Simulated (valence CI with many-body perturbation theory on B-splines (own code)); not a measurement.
Lv¹³⁺: E2, M1 decay

Computed by configuration interaction combined with many-body perturbation theory (CI+MBPT): three valence electrons over a frozen Dirac-Fock core [Rn] 5f14, radial functions for each j: 7 s, 7 p, 8 d, 6 f, 4 g, 1 h, with the one-electron correlation potential Σ1 (screened to all orders), the two-electron term Σ2, the three-electron term Σ3, Breit, model QED; selected single and double excitations, second order for the rest, scaled by the run's own slope (own B-spline code, finite nucleus).

No measured spectrum was set against this ion. As an estimate, terms of the open shell hold to 2 to 4 % of their energy, and close levels can change places. Excitations out of the core, of the other parity, are not computed and may begin above about 47.6 eV (a cautious bound); beyond it only levels of the ground parity were kept, without lifetimes. The start configuration was taken from a lighter ion of the sequence.

Lines 1 to 50 of 119 in falling wavelength, among levels below 47.553 eV, chosen from the decays that carry over 1 % of a level's rate. Wavelengths and rates use the calculated energies, so an error of 3000 cm⁻¹ moves a line at 8546 Å by 26 % and its rate by three times that or more. Electric multipoles are in the length gauge, E1 and E2 with the static RPA response of the core. Weak lines are less certain than strong ones. Lines between different terms over intervals too small for the method are left out, as are lines whose strength nearly cancels.

Levels are named by their leading jj configuration (3d3/2^4 stands for four electrons in 3d with j = 3/2), which in mixed levels can hold well under half, so a name can repeat and another be missing. Letters in brackets count levels of one name in rising energy.

```tsv
λ vac (Å)	Upper	Lower	Type	A (s⁻¹)	Branch %
8546	(6d3/2^2 6d5/2) J=7/2	(6d3/2^2 6d5/2) J=5/2 [a]	M1	2.19e+01	68.5
3961	(6d3/2 6d5/2^2) J=7/2 [b]	(6d3/2 6d5/2^2) J=7/2 [a]	M1	3.62e+01	1.6
3938	(6d3/2^2 6d5/2) J=5/2 [b]	(6d3/2^2 6d5/2) J=7/2	M1	1.66e+01	3.0
3253	(6d3/2^2 6d5/2) J=5/2 [b]	(6d3/2^2 6d5/2) J=3/2	M1	9.75e+01	17.5
2938	(6d3/2 6d5/2^2) J=3/2 [b]	(6d3/2 6d5/2^2) J=1/2	M1	9.37e+01	1.8
2783	(6d3/2 6d5/2^2) J=3/2 [b]	(6d3/2 6d5/2^2) J=3/2 [a]	M1	1.40e+02	2.8
2748	(6d3/2 6d5/2^2) J=3/2 [a]	(6d3/2^2 6d5/2) J=5/2 [b]	M1	1.26e+02	1.5
2745	(6d5/2^3) J=3/2	(6d3/2 6d5/2^2) J=3/2 [b]	M1	1.80e+02	2.0
2696	(6d3/2^2 6d5/2) J=5/2 [b]	(6d3/2^2 6d5/2) J=5/2 [a]	M1	2.72e+01	4.9
2393	(6d3/2 6d5/2^2) J=5/2 [a]	(6d3/2^2 6d5/2) J=5/2 [b]	M1	7.95e+02	18.1
2050	(6d5/2^3) J=5/2	(6d3/2 6d5/2^2) J=3/2 [b]	M1	4.82e+02	4.1
1987	(6d3/2 6d5/2^2) J=5/2 [b]	(6d3/2^2 6d5/2) J=5/2 [b]	M1	1.00e+03	36.6
1930	(6d3/2 6d5/2^2) J=7/2 [b]	(6d3/2^2 6d5/2) J=5/2 [b]	M1	2.71e+02	12.0
1925	(6d3/2 6d5/2^2) J=7/2 [a]	(6d3/2^2 6d5/2) J=7/2	M1	1.29e+03	18.2
1923	(6d5/2^3) J=9/2	(6d3/2 6d5/2^2) J=11/2	M1	2.77e+02	3.2
1888	(6d3/2^2 6d5/2) J=5/2 [a]	(6d3/2^3) J=3/2	M1	3.68e+03	100.0
1856	(6d3/2 6d5/2 7s) J=7/2 [a]	(6d3/2^2 7s) J=5/2	M1	3.54e+03	3.5
1772	(6d3/2 6d5/2^2) J=9/2	(6d3/2^2 6d5/2) J=9/2	M1	2.52e+03	61.9
1743	(6d3/2 6d5/2^2) J=9/2	(6d3/2^2 6d5/2) J=7/2	M1	1.54e+03	37.7
1712	(6d5/2^3) J=3/2	(6d3/2 6d5/2^2) J=5/2 [b]	M1	3.54e+02	4.0
1686	(6d3/2^2 6d5/2) J=3/2	(6d3/2^3) J=3/2	M1	2.92e+03	99.6
1626	(6d3/2 6d5/2^2) J=3/2 [a]	(6d3/2^2 6d5/2) J=1/2	M1	8.85e+02	10.3
1585	(6d5/2^3) J=9/2	(6d3/2 6d5/2^2) J=9/2	M1	3.40e+03	39.2
1578	(6d3/2 6d5/2^2) J=1/2	(6d3/2^2 6d5/2) J=1/2	M1	5.02e+03	92.5
1571	(6d3/2 6d5/2^2) J=7/2 [a]	(6d3/2^2 6d5/2) J=5/2 [a]	M1	5.78e+03	81.6
1546	(6d3/2^2 6d5/2) J=7/2	(6d3/2^3) J=3/2	E2	1.01e+01	31.5
1539	(6d3/2^2 6d5/2) J=1/2	(6d3/2^3) J=3/2	M1	1.09e+03	95.5
1539	(6d3/2^2 6d5/2) J=1/2	(6d3/2^3) J=3/2	E2	4.79e+01	4.2
1516	(6d3/2 6d5/2 7s) J=5/2 [a]	(6d3/2^2 7s) J=3/2	M1	3.54e+03	3.4
1493	(6d5/2^3) J=3/2	(6d3/2 6d5/2^2) J=5/2 [a]	M1	2.79e+03	31.2
1490	(6d3/2 6d5/2^2) J=3/2 [a]	(6d3/2^2 6d5/2) J=3/2	M1	5.16e+03	60.2
1489	(6d3/2 6d5/2^2) J=5/2 [a]	(6d3/2^2 6d5/2) J=7/2	M1	1.54e+02	3.5
1480	(6d3/2 6d5/2^2) J=11/2	(6d3/2^2 6d5/2) J=9/2	M1	1.71e+03	99.0
1460	(6d5/2^3) J=9/2	(6d3/2 6d5/2^2) J=7/2 [a]	M1	4.88e+03	56.4
1449	(6d3/2 6d5/2^2) J=1/2	(6d3/2^2 6d5/2) J=3/2	M1	3.10e+02	5.7
1443	(6d5/2^3) J=5/2	(6d3/2 6d5/2^2) J=7/2 [b]	M1	1.09e+03	9.2
1432	(6d3/2 6d5/2 7s) J=5/2 [b]	(6d3/2^2 7s) J=5/2	M1	2.04e+03	1.4
1419	(6d5/2^3) J=3/2	(6d3/2 6d5/2^2) J=1/2	M1	2.12e+03	23.7
1413	(6d5/2^3) J=5/2	(6d3/2 6d5/2^2) J=5/2 [b]	M1	1.63e+03	13.8
1383	(6d3/2 6d5/2^2) J=3/2 [b]	(6d3/2^2 6d5/2) J=5/2 [b]	M1	2.78e+03	54.9
1382	(6d5/2^3) J=3/2	(6d3/2 6d5/2^2) J=3/2 [a]	M1	3.26e+03	36.5
1379	(6d3/2 6d5/2^2) J=5/2 [a]	(6d3/2^2 6d5/2) J=3/2	M1	2.93e+03	66.8
1361	(6d3/2 6d5/2^2) J=3/2 [a]	(6d3/2^2 6d5/2) J=5/2 [a]	M1	2.30e+03	26.9
1321	(6d3/2 6d5/2^2) J=5/2 [b]	(6d3/2^2 6d5/2) J=7/2	M1	1.41e+03	51.6
1311	(6d3/2 6d5/2^2) J=7/2 [b]	(6d3/2^2 6d5/2) J=9/2	M1	7.78e+02	34.5
1311	(6d3/2 6d5/2^2) J=7/2 [b]	(6d3/2^2 6d5/2) J=9/2	E2	4.48e+01	2.0
1295	(6d3/2 6d5/2^2) J=7/2 [b]	(6d3/2^2 6d5/2) J=7/2	M1	9.00e+02	40.0
1268	(6d3/2 6d5/2^2) J=5/2 [a]	(6d3/2^2 6d5/2) J=5/2 [a]	M1	4.23e+02	9.6
1261	(6d5/2^3) J=5/2	(6d3/2 6d5/2^2) J=5/2 [a]	M1	3.12e+03	26.4
1181	(6d5/2^3) J=5/2	(6d3/2 6d5/2^2) J=3/2 [a]	M1	3.33e+03	28.2
```

Cost: the calculation behind this took 98 s of wall time on one thread of Intel Xeon at 2.3 GHz. The host was shared with other jobs, which can slow a run.
